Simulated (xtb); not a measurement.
C$_{5}$H$_{15}$N$_{2}$Si, doublet, geometry from GFN2-xTB.

Here is a job for xtb.
```
$ xtb mol.xyz --gfn 1 --uhf 1 --etemp 5000 --json

# file mol.xyz
23

C      2.42911425     0.14893972     1.29946826
N      1.35903917    -0.26522210     0.43359287
C      1.49560796    -1.62915642    -0.00208307
Si    -0.12147409     0.64906371     0.39536643
C      0.24816781     2.23045437    -0.61350139
N     -1.29164595    -0.33051078    -0.44587289
C     -2.19130465     0.22706462    -1.41904632
C     -1.85372746    -1.49179075     0.19462288
H      2.28970945     1.18924391     1.58019373
H      2.47019164    -0.45518302     2.21506570
H      3.39018434     0.04643618     0.78529525
H      0.71099494    -1.86270648    -0.71486176
H      2.46694213    -1.76200953    -0.48989427
H      1.44206548    -2.33799598     0.83563189
H     -0.60237413     2.90364485    -0.63812357
H      1.08081107     2.76952925    -0.17391572
H      0.52133067     1.98375771    -1.63803406
H     -3.13667552     0.55211813    -0.96396338
H     -1.73205897     1.07876649    -1.90964269
H     -2.42678671    -0.52811780    -2.17580139
H     -2.81399645    -1.26342747     0.67485946
H     -2.02788702    -2.28006011    -0.54535953
H     -1.17071372    -1.86382743     0.95261815
```

Question: What does this run give for the total energy (a free energy at this electronic temperature), partial charges in atom order, dipole moment?

Answer: 
The total energy (a free energy at this electronic temperature) is -26.8563 Eh and the partial charges in atom order is C1 0.07, N2 -0.32, C3 0.06, Si4 0.24, C5 -0.17, N6 -0.32, C7 0.06, C8 0.07, H9 0.02, H10 0.01, H11 0.02, H12 0.03, H13 0.01, H14 0.01, H15 0.03, H16 0.03, H17 0.04, H18 0.01, H19 0.03, H20 0.02, H21 0.01, H22 0.01, H23 0.02. The dipole moment is 1.15 D.
